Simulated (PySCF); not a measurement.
**Substituent effects on chemical shifts**

Parent skeleton `[SiH3:1][CH:2]=[C:3]=[S:4]`; one hydrogen on atom 2 is replaced by X. Hydrogens on one atom are averaged.

Theory: GFN2-xTB structure, shielding tensors at PBE0/pcSseg-1 (GIAO), in PySCF 2.14 (one averaged value for each set of equivalent atoms, one conformer, gas phase, non-relativistic Hamiltonian).

Referencing at the same level of theory: ²⁹Si (σref 349.16) and ¹³C (σref 186.93) and ¹H (σref 31.72) vs TMS; ³³S (σref 503.73) against CS2.

Parent (X = H): Si1 -65.9, C2 40.5, C3 239.1, S4 178.7, H(Si1) 4.43 ppm. Effects are Δδ = δ(X) − δ(H), positive for deshielding.

Task: Give Δδ (ppm) for X = N-pyrrolidinyl, CHF2, CH2F, 2-pyridyl, 4-pyridyl, SO3H, OSiMe3, N(SiH3)2, CH2Cl.

Result: 
```
             X                        SMILES    Si1     C2     C3      S4  H(Si1)
N-pyrrolidinyl          [SiH3]C(=C=S)N1CCCC1  +10.4  +46.2  +83.6  +391.4   +0.26
          CHF2            FC(F)C([SiH3])=C=S   +1.7  +15.9   -2.1   +59.7   +0.15
          CH2F               FCC([SiH3])=C=S   +8.7  +16.7   -3.6   +38.9   +0.10
     2-pyridyl         [SiH3]C(=C=S)c1ccccn1   +3.6  +26.3   -0.2   +57.6   +0.38
     4-pyridyl         [SiH3]C(=C=S)c1ccncc1   +9.2  +21.1   +9.4   +81.0   +0.28
          SO3H       O=S(=O)(O)C([SiH3])=C=S   -4.4  +39.0   -8.4  +108.6   +0.19
        OSiMe3     C[Si](C)(C)OC([SiH3])=C=S  +17.4  +60.8  +68.9  +450.6   +0.16
      N(SiH3)2  [SiH3]C(=C=S)N([SiH3])[SiH3]  +14.6  +38.6  +60.1  +364.2   +0.44
         CH2Cl              [SiH3]C(=C=S)CCl  +14.2  +17.1   +1.7   +47.5   +0.13
```

Task: Which position responds most, and to which substituents?

Result: S4: from +38.9 ppm with CH2F to +450.6 ppm with OSiMe3.

Timing: 10 timed runs behind this (PBE0/pcSseg-1 NMR shielding; inputs of 8 to 21 atoms) took 7.7 to 53 s of wall time each (median 24 s), on one thread of various AMD EPYC and Arm Neoverse processors. The hosts were shared with other jobs, which can slow a run.
